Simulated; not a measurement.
The mendelevium ion Md64+, 37 electrons, occupied as [Kr] 4d1. All-electron calculation, Dirac Kohn-Sham, LB94 model potential, spin-unpolarised, spherical densities, finite nucleus; open shells fill j = l - 1/2 first; Fermi nuclear charge, rms radius 5.89 fm (estimated from 0.836 A^(1/3) + 0.57 fm). Program: a radial shooting solver on a logarithmic mesh with Libxc functionals.

Normalised radial functions P(r) = r R(r) (large component), r in bohr:

```
   r/bohr * 3p3/2, o 4p1/2, + 4d3/2 (the largest magnitude, 2.83, reaches the edge; | marks zero, & curves that meet)
0.0004969                             &o
0.0007065                             &o
 0.001013                             &o
  0.00144                             &o
 0.002064                             +*o
 0.002935                             +* o
 0.004207                             + * o
 0.005981                             +  * o
 0.008505                             +     *o
  0.01219                             |+       &
  0.01733                             | +       o  *
  0.02484                             |   +     o      *
  0.03533                             |    o +        *
  0.05063                          o  |      *   +
    0.072                 o  *        |             +
   0.1024    *            o           |         +
   0.1467  *                       +  |  o
   0.2086           +  *              |                   o
   0.2991         +               *   |                  o
   0.4252                    +        *      o
   0.6095                            +*o
   0.8667                             &
```

3p3/2: eigenvalue -9262.6 eV, 1 radial node at r = 0.0602 bohr, <r> = 0.137 bohr, 90 % of the charge inside 0.204 bohr. 4p1/2: eigenvalue -5154.3 eV, 2 radial nodes at r = 0.0448, 0.138 bohr, <r> = 0.247 bohr, 90 % of the charge inside 0.355 bohr. 4d3/2: eigenvalue -4376.6 eV, 1 radial node at r = 0.137 bohr, <r> = 0.261 bohr, 90 % of the charge inside 0.381 bohr.

The calculation behind this took 0.1 s on one thread (processor not recorded).
